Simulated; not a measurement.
Reactions of CH₆F₂Si₂, SMILES `F[SiH](F)C[SiH3]`.

Computed with an electronic-structure code on PBE0-D4/def2-TZVP structures; ΔE is electronic, products minus reactants. CCSD(T)/CBS adds triple-zeta CCSD(T) − MP2 to the extrapolated MP2 energy (def2 sets, frozen cores). This one scheme is used for every species. For Mg outer-core shells are correlated without core-valence functions, which leaves a few kJ/mol of doubt a bond. Each species was taken in one conformer, which may not be the lowest.

Q: Order these by ΔE at CCSD(T)/CBS, lowest first. (Best estimate.)
A. `F[SiH](F)C[SiH3]` + NH₃ → `N[SiH](F)C[SiH3]` + H–F
B. `F[SiH](F)C[SiH3]` + H₂O → `O[SiH](F)F` + `C[SiH3]`
C. `F[SiH](F)C[SiH3]` + H₂O → `OC[SiH](F)F` + SiH₄
D. `F[SiH](F)C[SiH3]` → `F[Si]F` + `C[SiH3]`
E. `F[SiH](F)C[SiH3]` + `C[CH2][Mg][OH]` → `C[CH2][Mg][O][SiH3]` + `C[SiH](F)F`
F. `F[SiH](F)C[SiH3]` + HCl → `F[SiH](Cl)C[SiH3]` + H–F
G. `F[SiH](F)C[SiH3]` + `[AlH]1[SiH2][S]1` → `[SiH3][SiH]1[AlH][S]1` + `C[SiH](F)F`
H. `F[SiH](F)C[SiH3]` + `CCBS` → `CCBS[SiH3]` + `C[SiH](F)F`

A: E (-1.28 eV), B (-1.08 eV), H (-0.51 eV), G (-0.12 eV), F (+0.48 eV), A (+0.86 eV), C (+1.36 eV), D (+1.66 eV).

Largest T1 diagnostic: 0.015, for `[SiH3][SiH]1[AlH][S]1`.

Wall times of runs on species here (2 to 14 atoms): PBE0-D4/def2-TZVP relaxation (19 runs), 0.65 to 55 s each; PBE0-D4/def2-TZVP vibrational analysis (15 runs), 0.8 s to 4.3 min each. They ran on 2 to 4 threads of various AMD EPYC and Arm Neoverse processors (where recorded). Some hosts were shared, so the times are rough. The program was a development build.
